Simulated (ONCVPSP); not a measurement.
PBEsol ONCV dataset for Pu, scalar-relativistic all-electron reference.

ONCVPSP 4.0.1 input, shortened (lines: element, Z, core and valence counts, functional; n l f; lmax; l rc ep ncon nbas qcut; lloc lpopt rc5 dvloc0; l nproj debl; icmod fcfact rcfact), PBEsol, scalar-relativistic:

```
  Pu 94.00   13    4  -116133      upf
    1    0    2.00
    2    0    2.00
    2    1    6.00
    3    0    2.00
    3    1    6.00
    3    2   10.00
    4    0    2.00
    4    1    6.00
    4    2   10.00
    4    3   14.00
    5    0    2.00
    5    1    6.00
    5    2   10.00
    5    3    6.00
    6    0    2.00
    6    1    6.00
    7    0    2.00
    3
    0    2.00    0.00    4    9    5.80
    1    1.90    0.00    5    8    4.80
    2    1.95    0.32    4    8    5.40
    3    1.10    0.00    4    7   10.20
    4    2    1.05    6.00
    0    2    3.70
    1    2    2.10
    2    2    2.40
    3    2    2.70
    3    4.50    1.50
```

In the d channel the program set the typed energies aside and used 0.050, 2.450 Ha.

All-electron outer shells of the reference configuration (PBEsol, scalar-relativistic, ld1.x):

```tsv
shell	level (eV)	outermost node (bohr)	outermost maximum (bohr)
6s	-49.08	0.75	1.29
6p	-22.41	0.85	1.56
7s	-3.88	1.69	3.47
5f	-2.00	0.42	0.99
```

What the tests gave:

* Cutoffs needed: 119 Ha and 163 Ha (the cutoffs (Ha) at which the residual kinetic energy of the hardest occupied pseudo-wave falls to 1 and 0.1 mHa per electron)
* Ghost test: no bound ghost flagged; GHOST(+) flagged for s at 72.2 eV, p at 155.1 eV
* Configuration tests: 1 of 4 tests not solved or not reliable
* rms error of d²Exc/dni dnj: 5.07 mHa without and 1.33 mHa with the model core

Generation and tests took about 8.2 s on one core of a shared server CPU.
